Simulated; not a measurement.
Reactions of `C[CH](C)[AlH][Cl]`.

Program: an electronic-structure code. Geometries: PBE0-D4/def2-TZVP. ΔE: electronic, gas phase. CCSD(T)/CBS adds triple-zeta CCSD(T) − MP2 to the extrapolated MP2 energy (def2 sets, frozen cores). This one scheme is used for every species, atoms too. DFT in def2-TZVPP. No spin–orbit coupling; open shells (•) take unrestricted orbitals. Spin–orbit coupling would lower the free atoms: a little for Al, C, Cl. For Ge outer-core shells are correlated without core-valence functions, so the limit isn't a true one: a few kJ/mol of doubt a bond, and 10 to 20 or more in all where bonds break to atoms. Scalar relativity is left out up to krypton. Each species was taken in one conformer, which may not be the lowest. Close contacts that the SMILES don't draw, and that count in the energies: O···B 1.68 Å in `BCO`; Cl···Al 2.50 Å in `[CH3][Al]([CH3])[CH2]Cl`.

```csv
reaction,CCSD(T)/CBS(def2) (eV)
`C[CH](C)[AlH][Cl]` + H₂ → `[AlH2][Cl]` + `CCC`,?
`C[CH](C)[AlH][Cl]` + `BCO` → `BC[O][AlH][Cl]` + `CCC`,-1.64
`C[CH](C)[AlH][Cl]` → `C[CH]([AlH2])CCl`,2.35
`C[CH](C)[AlH][Cl]` → `[CH3][Al]([CH3])[CH2]Cl`,1.24
`C[CH](C)[AlH][Cl]` → Al• + 3 C• + Cl• + 8 H•,?
`C[CH](C)[AlH][Cl]` + `[CH3][GeH3]` → `[CH3][GeH2][AlH][Cl]` + `CCC`,-0.47
`C[CH](C)[AlH][Cl]` + `BCO[SiH3]` → `BC[O][AlH][Cl]` + `CC(C)[SiH3]`,-0.63
`C[CH](C)[AlH][Cl]` + H₂O → `C[CH](C)[AlH][OH]` + HCl,0.35
```

Q: Fill in the missing values. (An estimate is asked.)

A: The calculation gave: `C[CH](C)[AlH][Cl]` + H₂ → `[AlH2][Cl]` + `CCC`: -0.38 eV; `C[CH](C)[AlH][Cl]` → Al• + 3 C• + Cl• + 8 H•: +49.32 eV.

Largest T1 diagnostic: 0.018, for Al•.

Wall times of runs on species here (2 to 14 atoms): PBE0-D4/def2-TZVPP single point (15 runs), 0.05 to 4.2 s each; PBE0-D4/def2-TZVP relaxation (15 runs), 0.15 s to 2.1 min each; PBE0-D4/def2-TZVP vibrational analysis (11 runs), 0.15 s to 3.1 min each; CCSD(T)/def2-TZVPP single point (15 runs), 0.1 s to 3.9 min each. They ran on 2 to 4 threads of various AMD EPYC, Arm Neoverse and Intel Xeon processors (where recorded). Some hosts were shared with other jobs. The program was a development build.
